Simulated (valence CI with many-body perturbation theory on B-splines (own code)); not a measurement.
## Questions on Cf15+

Method: configuration interaction combined with many-body perturbation theory (CI+MBPT): five valence electrons over a frozen Dirac-Fock core [Xe] 4f14 5d10, a basis of 7 s, 7 p, 7 d, 7 f, 4 g, 2 h functions for each j, with the one-electron correlation potential Σ1 (screened to all orders), the two-electron term Σ2, the three-electron term Σ3, Breit, model QED; selected single and double excitations, second order for the rest, scaled by the run's own slope (own B-spline code, finite nucleus).

No measured spectrum was set against this ion. As an estimate, terms of the open shell hold to a few per cent of their energy, and close levels can change places; configurations with another count of f electrons can be misplaced by thousands of cm⁻¹. Among the levels kept, up to 1500 cm⁻¹ of a level comes from second order outside the variational space, and about a tenth of that is noise between levels of different J, which matters for small intervals. The lowest computed level is not the ground level that NIST lists (°, for many ions itself from theory).

Levels are named by their leading jj configuration (3d3/2^4 stands for four electrons in 3d with j = 3/2), which in mixed levels can hold well under half, so a name can repeat and another be missing.

Rates and lifetimes use the calculated energies. Strong lines usually hold to 10 to 20 %, long lifetimes can be off by a factor of two.

(1) What is the ground level?

(2) What is the ionisation energy?

(3) Name the longest-lived excited levels whose lifetime is computed, and their main decay.

(4) How well does LS coupling describe the low levels?

(5) Where does the other parity begin?

Answers

(1) (5f5/2 6s^2 6p1/2^2) J=5/2, composition 36 % 5f 6s2 6p2 2F° + 29 % 5f 6s2 6p2 4G° + 12 % 5f 6s2 6p2 2D°, g = 0.847.

(2) 280.6 eV; NIST lists 286 ± 15 eV (theoretical).

(3) (5f5/2^2 6s^2 6p1/2) J=9/2 at 14252 cm⁻¹ lives 2630 s, mostly by E2 to (5f5/2 6s^2 6p1/2^2) J=5/2; (5f5/2^2 6s^2 6p1/2) J=3/2 at 30388 cm⁻¹ lives 1.20 s, mostly by E2 to (5f5/2 6s^2 6p1/2^2) J=5/2; (5f5/2^2 6s^2 6p1/2) J=5/2 at 28815 cm⁻¹ lives 216 ms, mostly by M1 to (5f5/2 6s^2 6p1/2^2) J=5/2.

(4) Among the lowest 20 levels the leading LS term, summed over configurations, holds 43 % on average. For single configurations the figures are 39 % in LS and 82 % in jj coupling. Terms mix most in the J = 9/2 level at 39441 cm⁻¹, where the leading one holds 27 %.

(5) At (5f5/2^2 6s 6p1/2^2) J=7/2, 241810 cm⁻¹.

Time and hardware: the calculation behind this took 21 min of wall time on one thread of Intel Xeon at 2.3 GHz. The host was shared with other jobs, which can slow a run.
